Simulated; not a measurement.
mu-SMe-B2H5 (CH₈B₂S). Charge 0, multiplicity 1. Geometry B3LYP-D4/def2-SVP.

```xyz
12

B    -0.4811   -0.0591   -1.3255
S     0.4155    1.0445   -0.0290
C     1.6034   -0.0968    0.7695
B    -1.3023    0.3139    0.4381
H    -1.5498   -0.4609   -0.6258
H     0.1051   -1.0906   -1.5324
H    -0.9215    0.6005   -2.2288
H     2.5413   -0.0673    0.1994
H     1.1984   -1.1153    0.7809
H     1.7778    0.2542    1.7952
H    -2.1555    1.1604    0.4207
H    -1.2311   -0.4834    1.3377
```

Estimate the orbital energies around the gap (eV) with PBE-D4/def2-SVP, r2SCANh-D4/def2-TZVP, PBE0-D4/def2-TZVP, PBE0-D4/def2-TZVPD, r2SCAN0-D4/def2-TZVP.


```
orbital  PBE-D4/def2-SVP  r2SCANh-D4/def2-TZVP  PBE0-D4/def2-TZVP  PBE0-D4/def2-TZVPD  r2SCAN0-D4/def2-TZVP
 HOMO−9           -13.92                -15.32             -15.95              -15.95                -16.34
 HOMO−8           -11.76                -13.06             -13.66              -13.66                -14.02
 HOMO−7           -11.06                -12.12             -12.72              -12.72                -13.00
 HOMO−6           -10.60                -11.72             -12.31              -12.31                -12.60
 HOMO−5           -10.45                -11.32             -11.85              -11.86                -12.09
 HOMO−4            -8.75                 -9.67             -10.21              -10.22                -10.44
 HOMO−3            -8.42                 -9.32              -9.85               -9.86                -10.06
 HOMO−2            -7.65                 -8.60              -9.15               -9.15                 -9.37
 HOMO−1            -7.64                 -8.43              -8.95               -8.96                 -9.12
   HOMO            -7.41                 -8.15              -8.65               -8.65                 -8.82
   LUMO            -0.29                  0.04               0.37               -0.07                  0.58
 LUMO+1             0.10                  0.55               0.86                0.39                  1.06
 LUMO+2             0.56                  0.83               0.92                0.50                  1.24
 LUMO+3             1.48                  1.56               1.53                0.58                  1.93
 LUMO+4             1.84                  1.73               1.55                0.76                  2.03
 LUMO+5             1.93                  1.88               1.81                0.93                  2.20
```

Wall time of the runs with 12 atoms in the input: PBE-D4/def2-SVP single point, 0.91 s; PBE0-D4/def2-TZVP single point, 2 s; r2SCAN0-D4/def2-TZVP single point, 2.8 s; r2SCANh-D4/def2-TZVP single point, 3 s; PBE0-D4/def2-TZVPD single point, 3.3 s. They ran on 4 threads of Intel Xeon at 2.7 GHz. Launch command: `dft run in.yaml --threads 4 --pin off --events-out ev --progress --plain --max-ram 3916MiB`. The times give a sense of scale, and aren't a controlled comparison. The hosts were shared, so the times are rough. The program was a development build.
